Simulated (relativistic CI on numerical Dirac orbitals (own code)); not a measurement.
Radial Dirac CI calculation of Lv IV.

Command:

```sh
python run_levels.py task.json out
```

Input:

```
atom Lv  Z=116  charge=3  electrons=113
nucleus A=293  rms_radius_fm=6.1226
hamiltonian dirac-coulomb  breit=on  qed=on  c_scale=1
orbitals kli  potential=per-configuration
slater_scale 1
correlation none
mixing on
grid step=0.0125 r_max=80.9
scf mixing=0.4 start=green max_iterations=150 tolerance=2e-08 node_fill=0.2
configurations
  [Rn] 5f14 6d10 7s2 7p
  [Rn] 5f14 6d10 7s2 7d
  [Rn] 5f14 6d10 7s 7p2
end
```

Output:

```
SCF 1: [Rn] 5f14 6d10 7s2 7p
 iter      energy (Ha)   residual   last orbital (Ha)
    1    -52113.243315   3.92e+00     -1.90284
    2    -52193.776226   1.81e+00     -1.27565
    3    -52203.173695   5.90e-01     -1.10800
    4    -52204.440197   1.52e-01     -1.11265
    5    -52204.415627   3.92e-02     -1.09669
    6    -52204.404057   1.31e-02     -1.08841
    7    -52204.418645   9.07e-03     -1.09194
    8    -52204.413381   8.62e-04     -1.09063
    9    -52204.412988   6.11e-05     -1.09041
   10    -52204.412939   7.70e-06     -1.09040
   11    -52204.412943   5.56e-07     -1.09041
   12    -52204.412943   6.98e-08     -1.09041
   13    -52204.412943   9.16e-10     -1.09041
SCF 2: [Rn] 5f14 6d10 7s2 7d
 iter      energy (Ha)   residual   last orbital (Ha)
    1    -52113.302326   3.92e+00     -1.07969
    2    -52193.239511   1.81e+00     -0.75853
    3    -52202.648410   5.90e-01     -0.67734
    4    -52203.902625   1.44e-01     -0.67108
    5    -52203.876976   3.75e-02     -0.66476
    6    -52203.867436   1.23e-02     -0.66067
    7    -52203.879746   6.65e-03     -0.66167
    8    -52203.875337   2.34e-04     -0.66125
    9    -52203.875605   7.99e-06     -0.66122
   10    -52203.875589   1.82e-05     -0.66122
   11    -52203.875601   1.37e-06     -0.66123
   12    -52203.875601   4.37e-08     -0.66122
   13    -52203.875601   2.94e-09     -0.66122
SCF 3: [Rn] 5f14 6d10 7s 7p2
 iter      energy (Ha)   residual   last orbital (Ha)
    1    -52113.089443   3.92e+00     -1.90284
    2    -52193.126649   1.81e+00     -1.27952
    3    -52202.523542   5.91e-01     -1.11632
    4    -52203.781308   1.47e-01     -1.12497
    5    -52203.756953   3.86e-02     -1.10932
    6    -52203.746242   1.30e-02     -1.10128
    7    -52203.760037   8.15e-03     -1.10488
    8    -52203.755247   6.25e-04     -1.10363
    9    -52203.755005   5.41e-05     -1.10344
   10    -52203.754959   8.28e-06     -1.10344
   11    -52203.754962   4.50e-07     -1.10344
   12    -52203.754962   5.09e-08     -1.10344
   13    -52203.754962   1.29e-09     -1.10344
orbital energies (Ha): 6s -7.9755  6p1/2 -6.3564  6p3/2 -4.0919  6d3/2 -2.1701  6d5/2 -1.9659  7s -1.8379  7p1/2 -1.4172  7p3/2 -1.0904
configuration averages (Ha): Dirac-Coulomb, Breit, QED
  7s2 7p                      -52204.412943   92.002842   64.553485
  7s2 7d                      -52203.875601   92.000969   64.553126
  7s 7p2                      -52203.754962   92.002227   64.550364
levels: no., configuration, term, J, E (cm-1), weight
   1 7s2 7p                 2P*  1/2              0.0  1.00
   2 7s2 7p                 2P*  3/2          79730.9  1.00
   3 7s 7p2                 4P   1/2          91481.8  0.66
   4 7s 7p2                 4P   3/2         151150.8  0.87
   5 7s 7p2                 2D   5/2         160254.7  0.37
   6 7s2 7d                 2D   3/2         165791.1  0.81
   7 7s2 7d                 2D   5/2         178145.3  0.63
   8 7s 7p2                 2D   3/2         180729.2  0.58
   9 7s 7p2                 2P   1/2         181859.2  0.72
  10 7s 7p2                 2D   5/2         242813.9  0.50
  11 7s 7p2                 2S   1/2         263807.6  0.69
  12 7s 7p2                 2P   3/2         264004.5  0.71
lowest total energy -52048.098803 Ha
end: converged
```

Against the reference input this run has: node fill of the KLI weights 0.2. The reference run ends at -52048.050403 Ha with Breit and QED terms.

With so few configurations and no correlation, terms lie too far apart (by 10 to 50 % or more near neutrality), their order can be wrong, and levels of other configurations are missing.
